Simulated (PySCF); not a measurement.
## Finite-field polarisability of Sn⁺ (tin, charge +1)

[Kr] 4d10 5s2 5p1, 2P determinant. Calculation: PySCF 2.14, in aug-cc-pwCVTZ-PP with ECP28MDF (8s7p6d4f1g, 96 functions); a scalar-relativistic core potential. Frozen: 4s2 4p6 4d10. Energy changes in a uniform field (μhartree):

```csv
axis,F (au),HF,MP2,CCSD,CCSD(T)
x,0.0027,-100.601,-98.851,-98.141,-98.133
x,0.0054,-402.493,-395.497,-392.653,-392.621
y,0.0025,-99.278,-97.819,-97.537,-97.560
y,0.005,-397.466,-391.633,-390.495,-390.586
```

By symmetry the remaining axis equals x.

Q: Derive α along x at CCSD(T) from the two fields.

A: With ΔE = −αF²/2 − γF⁴/24, α = −(16 ΔE(F) − ΔE(2F))/(6F²) = 26.92 bohr³.

Q: And the mean polarisability at each level?

A: The components xx, yy, zz at CCSD(T) are 26.92, 31.21, 26.92, the third axis being equal by symmetry to one of the two computed. Means: HF 28.98, MP2 28.51, CCSD 28.35, CCSD(T) 28.35 bohr³.
